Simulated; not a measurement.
**Ligand exchange: BBrF2 + C2H8OSi → B(OH)F2 + C2H7BrSi**

Species: BBrF2 `FB(F)Br`, singlet; C2H8OSi `CC[SiH2]O`, singlet; B(OH)F2 (difluorohydroxyborane), singlet; C2H7BrSi `CC[SiH2]Br`, singlet. The partners trade Br for OH: B–Br and Si–OH bonds give way to B–OH and Si–Br.

Shapes, held fixed at every level: PBE0-D4/def2-TZVP. Flexible molecules stand in one conformer, not always the lowest. Programs: an electronic-structure code. The zero-point and thermal change to 298 K, harmonic and unscaled (PBE0-D4/def2-TZVP), is +3.8 kJ/mol.

| level | kind | ΔH(298 K) (kJ/mol) | less CCSD(T)/def2-TZVPP | core time (sum over the molecules) |
| --- | --- | --- | --- | --- |
| HF/def2-SVP | Hartree–Fock | -98.7 | -28.0 | – |
| r2SCAN-D4/def2-TZVPP | meta-GGA | -71.9 | -1.2 | 59 s |
| PBE0-D4/def2-TZVPP | global hybrid | -76.4 | -5.7 | 35 s |
| r2SCAN0-D4/def2-TZVPP | global hybrid | -76.7 | -6.0 | 60 s |
| wB97M-V/def2-TZVPP | range-separated hybrid | -72.5 | -1.8 | 2.2 min |
| wB97X-V/def2-TZVPP | range-separated hybrid | -71.2 | -0.5 | 90 s |
| CCSD(T)/def2-SVP | coupled cluster or CI | -89.7 | -19.0 | 46 s |
| CCSD(T)/def2-TZVPP | coupled cluster or CI | -70.7 | 0.0 | 18 min |

The highest level, CCSD(T)/def2-TZVPP, gives ΔH(298 K) = -70.7 kJ/mol; the levels span -98.7 to -70.7. The column of differences is taken from that level and isn't an error. No measured value is set beside it here. Relativity is left out for Br. Outer-core shells of Br are correlated, in sets that cover them unevenly. Core time is wall time times threads, on shared x86 and Arm servers, and rough.

Timing: 32 timed runs behind this (inputs of 4 to 12 atoms) took 0.7 s to 1.9 min of wall time each (median 3.5 s), on 4 threads of various Arm Neoverse and Intel Xeon processors. For example: PBE0-D4/def2-TZVPP single point (4 runs), 0.75 to 2.4 s each; PBE0-D4/def2-TZVP vibrational analysis (4 runs), 20 s to 1.9 min each. Each time covers all that its run computed. The hosts were shared, and the program was a development build.
